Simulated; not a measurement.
Br V, 31 electrons, occupied as [Ar] 3d10 4s2 4p(up 1, down 0).

Method: scalar-relativistic Kohn-Sham, r2SCAN, spin-polarised, spherical densities, finite nucleus; meta-GGA in the generalised Kohn-Sham scheme; Fermi nuclear charge, rms radius 4.1629 fm; computed with a radial shooting solver on a logarithmic mesh with Libxc functionals.

Energy parts (eV):
total: -70819.902
kinetic: 72359.009
electron-nucleus: -169098.353
Hartree: 28392.901
exchange-correlation: -2473.459

Orbitals (lengths in bohr, moments of r in powers of bohr):
orbital  occ.  eigenvalue (eV)      <r>
1s up       1        -13408.48  0.04275
1s down     1        -13408.33  0.04275
2s up       1        -1801.915   0.1893
2s down     1        -1801.890   0.1893
2p up       3        -1593.703   0.1654
2p down     3        -1593.596   0.1654
3s up       1        -298.4415   0.5497
3s down     1        -298.3206   0.5498
3p up       3        -231.8278   0.5624
3p down     3        -231.6796   0.5623
3d up       5        -122.0363   0.5855
3d down     5        -121.8245   0.5841
4s up       1         -68.7878    1.514
4s down     1         -66.7414    1.507
4p up       1         -53.1926    1.685
4p down     0         -51.0051    1.672

The highest occupied level is 4p up at -53.193 eV. The density falls to 0.001 e/bohr^3 at r = 3.03 bohr. Spin moment in Bohr magnetons: 1. Summed over all electrons, <r^2> = 15.78 bohr^2, which gives a Langevin (diamagnetic) susceptibility term of -12.5 x 10^-6 cm^3/mol. The electron density at the nucleus is 4.497e+04 e/bohr^3 (large components only). The spin density at the nucleus is -0.857 e/bohr^3 (1s -0.289, 2s 0.145, 3s 0.309, 4s -1.022).

Time and hardware: the calculation behind this took 0.17 s of wall time on one thread (processor not recorded).
